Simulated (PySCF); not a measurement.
## Electric field gradients and quadrupole coupling constants

Species: C4H7F3O3S.
Cartesian coordinates in Å at the GFN2-xTB level; atoms count from 1:
```xyz
18
C4H7F3O3S angstrom
C      3.1013    0.6030   -0.5958
O      2.5582   -0.6979   -0.6350
C      1.2265   -0.7420   -0.9735
S      0.1678    0.0908    0.3782
O      0.5760   -0.5005    1.6385
C     -1.3732   -0.8640   -0.1645
O     -2.5368   -0.3310    0.4587
C     -3.0274    0.7724   -0.0737
F     -3.3759    0.6273   -1.3688
F     -4.1100    1.1470    0.5841
F     -2.1726    1.8134   -0.0678
H      3.0272    1.0893   -1.5754
H      2.5892    1.2183    0.1518
H      4.1469    0.4896   -0.3194
H      0.9987   -0.1984   -1.9005
H      0.9467   -1.7919   -1.0458
H     -1.4662   -0.8404   -1.2520
H     -1.2853   -1.8789    0.2197
```

Field gradients from the PBE0/pcSseg-1 density (PySCF, non-relativistic), principal values in atomic units, ordered |Vxx| ≤ |Vyy| ≤ |Vzz|:

```csv
atom,Vxx,Vyy,Vzz
O2,-0.0821,-1.9044,1.9865
S4,0.7535,1.1861,-1.9396
O5,-0.4296,-1.1731,1.6027
O7,-0.1763,-1.7559,1.9322
```

Problem. Find the asymmetry η = (Vxx − Vyy)/Vzz and the couplings χ = eQV/h (234.96 MHz × Q in barn × V in au), with Q(17O) = −0.0256 b, Q(33S) = −0.0678 b.

Solution. 
```
atom      environment  nucleus     η  χzz (MHz)  χxx (MHz)  χyy (MHz)
  O2     ether oxygen      17O  0.92     -11.95       0.49      11.45
  S4  sulfinyl sulfur      33S  0.22      30.90     -12.00     -18.90
  O5  sulfinyl oxygen      17O  0.46      -9.64       2.58       7.06
  O7     ether oxygen      17O  0.82     -11.62       1.06      10.56
```

At O2 η is above 0.9: Vyy and Vzz are nearly equal in size and opposite in sign, so a small change could swap them and flip the sign of χzz. The tensor is traceless: Vxx + Vyy + Vzz = 0.

Problem. What is Vzz at O5 in SI units (1 au = 9.71736 × 10²¹ V/m²)?

Solution. 1.6027 au = 15.574 × 10²¹ V/m².

Problem. And the gradient at the other heavy atoms, for which no coupling is worked out here?

Solution. 
| atom | environment | Vzz (au) | η |
| --- | --- | --- | --- |
| C1 | methoxy carbon | 0.412 | 0.11 |
| C3 | sp3 carbon bound to oxygen | -0.271 | 0.87 |
| C6 | sp3 carbon bound to oxygen | 0.432 | 0.64 |
| C8 | CF3 carbon | -0.182 | 0.03 |
| F9 | fluorine of a CF3 group | 2.893 | 0.05 |
| F10 | fluorine of a CF3 group | 3.006 | 0.02 |
| F11 | fluorine of a CF3 group | 2.912 | 0.04 |

Problem. What couplings would deuterons (Q(2H) = 0.00286 b) have in place of the hydrogens, at this geometry?

Solution. 
| atom | bonded to | bond length (Å) | Vzz (au) | η | χzz (kHz) |
| --- | --- | --- | --- | --- | --- |
| H12 | C1 | 1.096 | 0.2899 | 0.09 | 195 |
| H13 | C1 | 1.095 | 0.2877 | 0.11 | 193 |
| H14 | C1 | 1.087 | 0.3062 | 0.07 | 206 |
| H15 | C3 | 1.098 | 0.2822 | 0.07 | 190 |
| H16 | C3 | 1.089 | 0.3012 | 0.06 | 202 |
| H17 | C6 | 1.092 | 0.2895 | 0.09 | 195 |
| H18 | C6 | 1.089 | 0.2962 | 0.08 | 199 |

Geometry: GFN2-xTB, one conformer, isolated molecule. GFN2-xTB bond lengths can be off by several hundredths of an ångström, more for odd bonds, and the gradients follow them. With a basis this small, the couplings can be 20 % off.

These values come from a run that also computed NMR shieldings. Time: 84 s wall; peak memory 1.0 GiB. Hardware: an Arm Neoverse N1 with one thread, no GPU, shared host with 64 logical CPUs at a one-minute load of 54.
